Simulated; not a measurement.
Trial structure: C2H4Ge2, drawn as [GeH3][Ge@SP3]1=[CH][C]1.

```xyz
8

Ge    -1.6989     0.0786    -0.0020
C      2.3797     0.1531    -0.0024
C      2.2311    -1.3293    -0.0204
Ge     0.6429    -0.2057    -0.0062
H     -2.3399    -0.8935    -1.0359
H     -2.2194    -0.3239     1.4078
H     -2.0651     1.5363    -0.3485
H      3.0696     0.9843     0.0075
```
Charge 0, spin multiplicity 1.

Task: Describe the outcome of relaxing it with B3LYP (VWN5)/def2-TZVP, restricted.

Result: After 19 energy evaluations the energy has fallen by 1.87 eV and the intended bonds are there. The end point (C1): very flat minimum (lowest mode 16 cm⁻¹; its symmetry is not resolved).

Final geometry:
Bond lengths (Å): Ge1–Ge4 2.588, Ge1–H5 1.548, Ge1–H6 1.549, Ge1–H7 1.547, C2–C3 1.263, C2–Ge4 2.209, C2–H8 1.070, C3–Ge4 2.057; angles (°): Ge4–Ge1–H5 106.6, Ge4–Ge1–H6 106.1, Ge4–Ge1–H7 122.2, H5–Ge1–H6 106.3, H5–Ge1–H7 107.3, H6–Ge1–H7 107.3, C3–C2–Ge4 66.3, C3–C2–H8 163.1, Ge4–C2–H8 130.6, C2–C3–Ge4 79.5, Ge1–Ge4–C2 80.7, Ge1–Ge4–C3 114.9, C2–Ge4–C3 34.2.

Another start of this set ends 1.81 eV lower at this level ([CH3][Ge]1=[Ge]=[CH]1; Cs). Bonds are judged by distance (1.2 times the sum of covalent radii, 1.32 for bridging hydrogen, 1.5 where pieces are held stiffly; atoms across a flat four-ring of two O, N, S or halogen bridges, and doubly bridged s-block atoms, are not joined).
